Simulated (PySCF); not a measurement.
PySCF input (M06-2X/def2-TZVPD):

```python
from pyscf import gto, scf, dft

mol = gto.M(
    atom='''
    B    -0.02703457   -0.07509924    0.56928949
    F     1.16465345   -0.50045187    0.21108337
    C    -1.06947433    0.48527479   -0.44364211
    H    -2.09689543    0.38650503   -0.09670412
    H    -0.96345684    0.02310764   -1.43067193
    H    -0.86951002    1.55830167   -0.55696903
    ''',
    basis='def2-tzvpd',
    charge=0,
    spin=1,
    verbose=4,
)

mf = dft.UKS(mol, xc='m062x').density_fit(auxbasis='def2-universal-jkfit')
mf.grids.level = 4
mf.conv_tol = 1e-9
mf.max_cycle = 100
mf.max_memory = 1500
mf.kernel()
if not mf.converged:
    mf = mf.newton()
    mf.kernel(mf.make_rdm1())
for _ in range(2):
    mo, _, stable, _ = mf.stability(return_status=True)
    if stable:
        break
    mf.kernel(mf.make_rdm1(mo, mf.mo_occ))
mf.analyze()
```

Output:

```
PySCF version 2.14.0

[INPUT] verbose = 4
[INPUT] num. atoms = 6
[INPUT] num. electrons = 23
[INPUT] charge = 0
[INPUT] spin (= nelec alpha-beta = 2S) = 1
[INPUT] symmetry False subgroup None
[INPUT] Mole.unit = angstrom
[INPUT] Symbol           X                Y                Z      unit          X                Y                Z       unit  Magmom
[INPUT]  1 B     -0.027034570000  -0.075099240000   0.569289490000 AA   -0.051087933195  -0.141916995763   1.075801221693 Bohr   0.0
[INPUT]  2 F      1.164653450000  -0.500451870000   0.211083370000 AA    2.200876050530  -0.945716972826   0.398889758750 Bohr   0.0
[INPUT]  3 C     -1.069474330000   0.485274790000  -0.443642110000 AA   -2.021013580953   0.917036448256  -0.838362085224 Bohr   0.0
[INPUT]  4 H     -2.096895430000   0.386505030000  -0.096704120000 AA   -3.962558074552   0.730388652467  -0.182744301917 Bohr   0.0
[INPUT]  5 H     -0.963456840000   0.023107640000  -1.430671930000 AA   -1.820669560439   0.043667110985  -2.703578121803 Bohr   0.0
[INPUT]  6 H     -0.869510020000   1.558301670000  -0.556969030000 AA   -1.643135800365   2.944763375752  -1.052518926565 Bohr   0.0

nuclear repulsion = 57.5544177907472
number of shells = 55
number of NR pGTOs = 192
number of NR cGTOs = 141
basis = def2-tzvpd
ecp = {}

******** <class 'pyscf.df.df_jk.DFUKS'> ********
method = DFUKS
initial guess = minao
damping factor = 0
level_shift factor = 0
DIIS = <class 'pyscf.scf.diis.CDIIS'>
diis_start_cycle = 1
diis_space = 8
diis_damp = 0
SCF conv_tol = 1e-09
SCF conv_tol_grad = None
SCF max_cycles = 100
direct_scf = False
number electrons alpha = 12  beta = 11
XC library pyscf.dft.libxc version 7.1.2
    S. Lehtola, C. Steigemann, M. J. T. Oliveira, and M. A. L. Marques,  SoftwareX 7, 1–5 (2018)
XC functionals = m062x
    Y. Zhao and D. G. Truhlar,  Theor. Chem. Acc. 120, 215 (2008)
    Y. Zhao and D. G. Truhlar,  Theor. Chem. Acc. 120, 215 (2008)
radial grids:
    Treutler-Ahlrichs [JCP 102, 346 (1995); DOI:10.1063/1.469408] (M4) radial grids

becke partition: Becke, JCP 88, 2547 (1988); DOI:10.1063/1.454033
pruning grids: <function nwchem_prune>
grids dens level: 4
symmetrized grids: False
atomic radii adjust function: <function treutler_atomic_radii_adjust>
small_rho_cutoff = 0
Set gradient conv threshold to 3.16228e-05
tot grids = 132672
******** <class 'pyscf.df.df.DF'> ********
auxbasis = def2-universal-jkfit
init E= -164.774308401215
  alpha nocc = 12  HOMO = -0.133780870624339  LUMO = -0.0256007420976623
  beta  nocc = 11  HOMO = -0.448582088669844  LUMO = -0.133780870624342

[...]
  beta  nocc = 11  HOMO = -0.445238716009225  LUMO = -0.0589145792879435
  HOMO = -0.250132133113  LUMO = -0.0589145792879  gap/eV = 5.20329
Extra cycle  E= -164.591235996387  delta_E= -7.14e-11  |g|= 4.31e-06  |ddm|= 1.64e-05
converged SCF energy = -164.591235996387  <S^2> = 0.75266551  2S+1 = 2.0026637
uhf_internal: lowest eigs of H = [0.19116557 0.37890709 0.43128959]
<class 'pyscf.df.df_jk.DFUKS'> wavefunction is stable in the internal stability analysis
**** SCF Summaries ****
Total Energy =                        -164.591235996387297
Nuclear Repulsion Energy =              57.554417790747173
One-electron Energy =                 -339.117069248773760
Two-electron Energy =                  116.971415461639282
Two-electron Coulomb Energy =          137.975486338220747
DFT Exchange-Correlation Energy =      -21.004070876581466
HOMO-LUMO gap [eV] =                     5.203294670939503
**** MO energy ****
                             alpha | beta                alpha | beta
MO #1   energy= -25.2666657481757  | -25.2645408582333  occ= 1 | 1
MO #2   energy= -10.5288538479462  | -10.5274224145189  occ= 1 | 1
MO #3   energy= -7.11924404860191  | -7.11134783411566  occ= 1 | 1
MO #4   energy= -1.37440785772445  | -1.36830681696621  occ= 1 | 1
MO #5   energy= -0.814371948304487 | -0.807409457699752 occ= 1 | 1
MO #6   energy= -0.658266248202548 | -0.649323042822715 occ= 1 | 1
MO #7   energy= -0.580995354564581 | -0.565321759181092 occ= 1 | 1
MO #8   energy= -0.567126335461667 | -0.561645948476024 occ= 1 | 1
MO #9   energy= -0.491012645740975 | -0.479048180330275 occ= 1 | 1
MO #10  energy= -0.478511803137691 | -0.476614230485704 occ= 1 | 1
MO #11  energy= -0.46064913404374  | -0.445238716009225 occ= 1 | 1
MO #12  energy= -0.250132133113212 | -0.0589145792879435 occ= 1 | 0
MO #13  energy= 0.00353452965049309 | 0.00950866679227615 occ= 0 | 0
MO #14  energy= 0.0138744006930294 | 0.0244779510173525 occ= 0 | 0
MO #15  energy= 0.0390566601167017 | 0.0505209099423683 occ= 0 | 0
MO #16  energy= 0.0654287863284125 | 0.0747107415723888 occ= 0 | 0
MO #17  energy= 0.0788421709888479 | 0.078293077867119  occ= 0 | 0
MO #18  energy= 0.0958986389012172 | 0.0952997212671631 occ= 0 | 0
MO #19  energy= 0.110010598940623  | 0.101805988924178  occ= 0 | 0
MO #20  energy= 0.116294879479695  | 0.110766310955698  occ= 0 | 0
MO #21  energy= 0.120072422247708  | 0.126203877332356  occ= 0 | 0
MO #22  energy= 0.13267967963317   | 0.132205814314231  occ= 0 | 0
MO #23  energy= 0.15584522488071   | 0.14815216840109   occ= 0 | 0
MO #24  energy= 0.164204345244549  | 0.163609994808952  occ= 0 | 0
MO #25  energy= 0.183584961115082  | 0.167653957275105  occ= 0 | 0
MO #26  energy= 0.198357877533285  | 0.188928281887483  occ= 0 | 0
MO #27  energy= 0.214330049897687  | 0.190471079560383  occ= 0 | 0
MO #28  energy= 0.215879956518937  | 0.206999027799336  occ= 0 | 0
MO #29  energy= 0.239754702332413  | 0.231783186471224  occ= 0 | 0
MO #30  energy= 0.24458693595709   | 0.236961010928325  occ= 0 | 0
MO #31  energy= 0.250676318459242  | 0.249916974940345  occ= 0 | 0
MO #32  energy= 0.270697141093795  | 0.265739348303874  occ= 0 | 0
MO #33  energy= 0.282122161269309  | 0.27990265444345   occ= 0 | 0
MO #34  energy= 0.292926771028944  | 0.291241567102659  occ= 0 | 0
MO #35  energy= 0.302586676385283  | 0.302864445146659  occ= 0 | 0
MO #36  energy= 0.314445897694625  | 0.311198317294587  occ= 0 | 0
MO #37  energy= 0.334364924259133  | 0.335916216062506  occ= 0 | 0
MO #38  energy= 0.34816350965895   | 0.343285887513112  occ= 0 | 0
MO #39  energy= 0.353847282698354  | 0.351433943640842  occ= 0 | 0
MO #40  energy= 0.365487920852495  | 0.359919876536994  occ= 0 | 0
MO #41  energy= 0.375005307658496  | 0.366743877770127  occ= 0 | 0
MO #42  energy= 0.379493700218887  | 0.380683834404002  occ= 0 | 0
MO #43  energy= 0.387033471481582  | 0.388225879252837  occ= 0 | 0
MO #44  energy= 0.415633814877653  | 0.413887278029696  occ= 0 | 0
MO #45  energy= 0.437609377850489  | 0.43036676483951   occ= 0 | 0
MO #46  energy= 0.452780824889281  | 0.4458923486846    occ= 0 | 0
MO #47  energy= 0.481266239161503  | 0.479401971615092  occ= 0 | 0
MO #48  energy= 0.510183559315121  | 0.50338460754382   occ= 0 | 0
MO #49  energy= 0.516952714535566  | 0.514853923052013  occ= 0 | 0
MO #50  energy= 0.557254731730307  | 0.556871013197154  occ= 0 | 0
MO #51  energy= 0.601168924431572  | 0.582275043987828  occ= 0 | 0
MO #52  energy= 0.622056562975647  | 0.58687703328713   occ= 0 | 0
MO #53  energy= 0.625342112468179  | 0.612175621244456  occ= 0 | 0
MO #54  energy= 0.672020760842029  | 0.641265005053092  occ= 0 | 0
MO #55  energy= 0.678190027559266  | 0.657541751290351  occ= 0 | 0
MO #56  energy= 0.678529222397845  | 0.672811141068628  occ= 0 | 0
MO #57  energy= 0.69796097562266   | 0.685926136284175  occ= 0 | 0
MO #58  energy= 0.702755159888835  | 0.700133612020725  occ= 0 | 0
MO #59  energy= 0.727656157336554  | 0.722415683451959  occ= 0 | 0
MO #60  energy= 0.751452896048916  | 0.745049132270759  occ= 0 | 0
MO #61  energy= 0.771805396743804  | 0.763609886336703  occ= 0 | 0
MO #62  energy= 0.783759918199546  | 0.772925548988772  occ= 0 | 0
MO #63  energy= 0.879651523919449  | 0.821395025358814  occ= 0 | 0
MO #64  energy= 0.924624871736082  | 0.868683354423343  occ= 0 | 0
MO #65  energy= 0.957486028695779  | 0.938849075718124  occ= 0 | 0
MO #66  energy= 0.996106046128942  | 0.980832723772788  occ= 0 | 0
MO #67  energy= 1.0136542721624    | 0.998258232758401  occ= 0 | 0
MO #68  energy= 1.06266890916447   | 1.0410603503643    occ= 0 | 0
MO #69  energy= 1.08440588592254   | 1.05343963575062   occ= 0 | 0
MO #70  energy= 1.11124650302756   | 1.10005673356157   occ= 0 | 0
MO #71  energy= 1.12983454107461   | 1.12341551354172   occ= 0 | 0
MO #72  energy= 1.18016073226628   | 1.17008805346871   occ= 0 | 0
MO #73  energy= 1.19969185844635   | 1.19756991444507   occ= 0 | 0
MO #74  energy= 1.25440563959325   | 1.24191696672903   occ= 0 | 0
MO #75  energy= 1.29127413541523   | 1.28225608361933   occ= 0 | 0
MO #76  energy= 1.38738839442507   | 1.38420638012163   occ= 0 | 0
MO #77  energy= 1.57943426274944   | 1.56355708980916   occ= 0 | 0
MO #78  energy= 1.65057382718968   | 1.6477751590822    occ= 0 | 0
MO #79  energy= 1.69031975400869   | 1.67350708885274   occ= 0 | 0
MO #80  energy= 1.73431991479801   | 1.71840720819728   occ= 0 | 0
MO #81  energy= 1.77535580820747   | 1.77256785817376   occ= 0 | 0
MO #82  energy= 1.79588838985851   | 1.79467463770753   occ= 0 | 0
MO #83  energy= 1.8267615162898    | 1.82518775345146   occ= 0 | 0
MO #84  energy= 1.85028754562596   | 1.84076646847885   occ= 0 | 0
MO #85  energy= 1.86782101199392   | 1.86102425575977   occ= 0 | 0
MO #86  energy= 1.91694989163133   | 1.90920224099824   occ= 0 | 0
MO #87  energy= 1.93615151167422   | 1.94118944718406   occ= 0 | 0
MO #88  energy= 1.95631389875927   | 1.94788254177555   occ= 0 | 0
MO #89  energy= 2.00581185049817   | 2.00305064660407   occ= 0 | 0
MO #90  energy= 2.01871168267014   | 2.01207014576879   occ= 0 | 0
MO #91  energy= 2.0689445482433    | 2.0567205018281    occ= 0 | 0
MO #92  energy= 2.09959299757814   | 2.09093871155618   occ= 0 | 0
MO #93  energy= 2.18976166409529   | 2.18945640603968   occ= 0 | 0
MO #94  energy= 2.19767075664752   | 2.19615600126203   occ= 0 | 0
MO #95  energy= 2.29265567965113   | 2.28244740999742   occ= 0 | 0
MO #96  energy= 2.34206894158376   | 2.33606320930714   occ= 0 | 0
MO #97  energy= 2.42867099138255   | 2.4284871828092    occ= 0 | 0
MO #98  energy= 2.47169713230796   | 2.47400163142413   occ= 0 | 0
MO #99  energy= 2.49180662382484   | 2.48734624186377   occ= 0 | 0
MO #100 energy= 2.51008414168959   | 2.51109606372663   occ= 0 | 0
MO #101 energy= 2.57597479831059   | 2.55531158760877   occ= 0 | 0
MO #102 energy= 2.67350810933409   | 2.67152095416124   occ= 0 | 0
MO #103 energy= 2.68195332526259   | 2.6792133050038    occ= 0 | 0
MO #104 energy= 2.74892504278817   | 2.75070989346556   occ= 0 | 0
[...]
```

It need not be the lowest isomer of its formula.
